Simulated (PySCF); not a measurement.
CH3Cl3Si (SMILES C[Si](Cl)(Cl)Cl), singlet, at a GFN2-xTB geometry.

The PySCF input:
```python
from pyscf import gto, scf, mp

mol = gto.M(
    atom='''
C    -2.085393   -0.430024    0.057358
Si   -0.225654   -0.046532    0.006206
Cl    0.680406   -1.195024   -1.390628
Cl    0.067757    1.900728   -0.455550
Cl    0.609762   -0.425689    1.808829
H    -2.266306   -1.469266    0.317442
H    -2.594686    0.186602    0.792742
H    -2.552211   -0.245996   -0.906287
''',
    basis='sto-3g',
    charge=0,
    spin=0,
    verbose=4,
)

mf = scf.RHF(mol)
mf.kernel()

pt = mp.MP2(mf, frozen=21)
pt.kernel()
print('E(MP2) = %.10f' % pt.e_tot)
```

Problem. What does this run give for the MP2 correlation energy, SCF-reference HOMO energy, SCF-reference dipole moment, nuclear repulsion energy?

Solution. 
The MP2 correlation energy is -0.0981 Eh and the SCF-reference HOMO energy is -11.00 eV. The SCF-reference dipole moment is 2.93 D. The nuclear repulsion energy comes out as 440.8053 Eh.
